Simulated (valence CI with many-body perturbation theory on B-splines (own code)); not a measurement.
# Sb44+: what the settings do

Calculated by valence CI with perturbative core correlation (CI+MBPT): five valence electrons over a frozen Dirac-Fock core [He], a basis of 6 s, 6 p, 5 d, 3 f, 1 g functions for each j, with the one-electron correlation potential Σ1, the two-electron term Σ2, the three-electron term Σ3, Breit, model QED; selected CI, second order for the rest, scaled by the run's own slope (own B-spline code, finite nucleus).

The last digits are not significant, and no measured levels were compared; by estimate large intervals hold to a few tenths of a per cent, small ones and those within an open d or f shell to about a per cent. Among the levels kept, up to 1900 cm⁻¹ of a level comes from second order outside the variational space, and about a tenth of that is noise between levels of different J, which matters for small intervals.

The reference run has the lowest level (2s^2 2p1/2^2 2p3/2) J=3/2 and an ionisation energy of 7390.50 eV. Its largest variational space holds 10000 state functions.

Levels are named by their leading jj configuration (3d3/2^4 stands for four electrons in 3d with j = 3/2), which in mixed levels can hold well under half, so a name can repeat and another be missing. Letters in brackets count levels of one name in rising energy.

Changed runs:
A. correlating orbitals by l 3 3 3 2 1 → 4 4 3 0 0
B. core polarisation of operators on → off
C. averaging of valence orbitals over low configurations on → off
D. scale of Σ1 1 → 0 (bad on purpose)

Excitation energies of the reference run in cm⁻¹, and shifts in cm⁻¹:

```csv
Level,Reference,A,B,C,D
(2s^2 2p1/2 2p3/2^2) J=3/2,1991780,-318,0,-6.3,-657
(2s^2 2p1/2 2p3/2^2) J=5/2,2146280,+755,0,-8.1,-662
(2s^2 2p1/2 2p3/2^2) J=1/2,2376120,+489,0,+19,-665
(2s 2p1/2^2 2p3/2^2) J=5/2,3616850,-501,0,+57,+1272
(2s 2p1/2^2 2p3/2^2) J=1/2,4127140,+51,0,+80,+1248
(2s 2p1/2^2 2p3/2^2) J=3/2,4139520,+738,0,+55,+1257
(2s^2 2p3/2^3) J=3/2,4376760,+232,0,+10,-1301
(2s 2p1/2 2p3/2^3) J=3/2 [a],5767890,-395,0,+60,+628
(2s 2p1/2 2p3/2^3) J=5/2,6014630,+570,0,+60,+622
(2s 2p1/2 2p3/2^3) J=1/2,6281480,+565,0,+56,+613
(2s 2p1/2 2p3/2^3) J=3/2 [b],6374520,+1251,0,+51,+623
(2p1/2^2 2p3/2^3) J=3/2,8172790,-242,0,+109,+2507
Ionisation energy (eV),7390.50,-0.29,0,-0.0036,-0.31
```

No effect on these energies: B.

Cost: 4 timed runs behind this needed 12 to 15 s of wall time each, on one thread of Arm Neoverse V2. The hosts were shared with other jobs.
